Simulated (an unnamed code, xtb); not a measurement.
# Ranking isomers of C5H4FOS+

8 gas-phase structures of C5H4FOS+, from a drawn sample of its isomers (lower ones may exist). Each was relaxed with GFN2-xTB; where two conformers were screened, the lower at r2SCAN-D4/def2-SVP is listed:

A. `Oc1cc(F)cc[s+]1`, a singlet
B. `C=Cc1s[cH+]oc1F`, a singlet
C. `Oc1cccc(F)[s+]1`, a singlet
D. `C=C(F)c1co[cH+]s1`, a singlet
E. `C=C(F)c1cs[cH+]o1`, a singlet
F. `Fc1c[o+]cc(S)c1`, a singlet
G. `Oc1cc[s+]c(F)c1`, a singlet
H. `Oc1ccc(F)[s+]c1`, a singlet

Task: Estimate their order in r2SCAN-D4/def2-SVP energy at these geometries, lowest first.

Result: Calculated order at r2SCAN-D4/def2-SVP: A (0.000), G (0.005), C (0.246), H (0.399), F (0.929), E (1.403), D (1.501), B (1.611) eV. Less than 1 kcal/mol parts A and G, so the order within that pair means little.

Energies above the lowest of each column, in eV; the last columns are at PBE-D3(BJ)/def2-SVP geometries and were run for some of them only (a dash: not run or not comparable):

```tsv
structure	GFN2-xTB	HF/STO-3G	r2SCAN-D4/def2-SVP	PBE-D3(BJ)/def2-SVP	CCSD(T)/def2-SVP + ΔMP2/def2-TZVPP
A	0.000	0.143	0.000	0.006	0.023
G	0.008	0.000	0.005	0.000	0.000
C	0.185	0.176	0.246	0.227	0.267
H	0.276	0.668	0.399	0.366	0.336
F	0.296	0.789	0.929	–	–
E	0.695	1.208	1.403	–	–
D	0.718	1.314	1.501	–	–
B	0.972	1.325	1.611	–	–
```

Every level run on G puts it lowest or level with the lowest. CCSD(T)/def2-SVP + ΔMP2/def2-TZVPP orders those it was run on as G (0.000), A (0.023), C (0.267), H (0.336) eV. Less than 1 kcal/mol parts G and A, so the order within that pair means little. Flexible structures stand in one conformer each, not always the lowest. Frequencies (GFN2-xTB) were run for A, C, G, H alone. ΔMP2 is the change of the MP2 energy from the smaller to the larger basis.

Over these structures GFN2-xTB departs from r2SCAN-D4/def2-SVP by 0.323 eV on average once a common shift is removed. The r2SCAN-D4/def2-SVP energy: about 2 s on a shared host (unnamed code).

Hardware used for the timed runs behind this: 4 threads of Arm Neoverse V1. The machines were shared, and the unnamed code was a development build.
